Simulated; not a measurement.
CH5ClFNSi2 from Hartree–Fock to CCSD(T)

```xyz
11

N    -1.678    0.825   -0.580
Si   -0.262   -0.103   -0.616
C     1.024    0.401    0.621
Cl    0.355    1.449    1.901
Si    1.135   -1.447    1.246
F     2.090   -1.968    0.027
H    -1.886    1.368    0.244
H    -2.503    0.574   -1.098
H     0.223   -0.381   -1.984
H     1.950    0.823    0.239
H    -0.450   -1.539    0.002
```

Charge 0, multiplicity 1. The bonds changed during the relaxation, so this is another structure than the one it started from. The geometry is a stationary point of PBE0-D4/def2-TZVP. It is one conformer, not always the lowest. Frozen core, restricted reference, the Gaussian-basis code of the program. CBS rows extrapolate triple and quadruple zeta; past MP2 they add the triple-zeta difference.

```
     basis      HF (Eh)  MP2 corr.  CCSD corr.       (T)  CCSD(T) total
def2-TZVPP  -1232.19147   -1.05053    -1.10268  -0.04490    -1233.33905
def2-QZVPP  -1232.23170   -1.13911           –         –              –
 CBS(def2)  -1232.23724   -1.20473    -1.25688     as TZ    -1233.53902
```

Wall times of runs on this molecule (11 atoms): PBE0-D4/def2-TZVPP single point, 2.8 s; MP2/def2-QZVPP single point, 21 s; PBE0-D4/def2-TZVP relaxation, 43 s; CCSD(T)/def2-TZVPP single point, 2.4 min. They ran on 4 threads of Intel Xeon Platinum 8581C. The hosts were shared with other jobs. The program was a development build.
